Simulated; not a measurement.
Starting geometry of a relaxation: O2Zn2, start arrangement: butterfly, atoms in the order Zn-O-Zn-O.

```xyz
4

Zn     0.0000     0.9908    -0.4260
O      1.4861     0.0000     0.4260
Zn     0.0000    -0.9908    -0.4260
O     -1.4861     0.0000     0.4260
```
Charge 0, spin multiplicity 1.

Q: What does the optimisation end at, by B3LYP (VWN5)-D3(BJ)/def2-TZVP, restricted as run?

A: After 6 energy evaluations the energy has fallen by 239.3 kJ/mol and the folded ring flattens to a planar one with 4 bonds (2 O with 2 neighbours, 2 Zn with 2 neighbours). Against the start: the four Zn–O bonds are kept, and the Zn1–Zn3 distance across the ring lengthens (1.98 → 2.36 Å). The end point (D2h): minimum.

Final geometry:
Bonds (Å): Zn1–O2 1.892, Zn1–O4 1.892, O2–Zn3 1.892, Zn3–O4 1.892; angles (°): O2–Zn1–O4 102.8, Zn1–O2–Zn3 77.2, O2–Zn3–O4 102.8, Zn1–O4–Zn3 77.2.

The multiplicity was held at 1; other spin states were not compared, and one may lie lower. Bonds are judged by distance (1.2 times the sum of covalent radii, 1.32 for bridging hydrogen, 1.5 where pieces are held stiffly; atoms across a flat four-ring of two O, N, S or halogen bridges, and doubly bridged s-block atoms, are not joined).
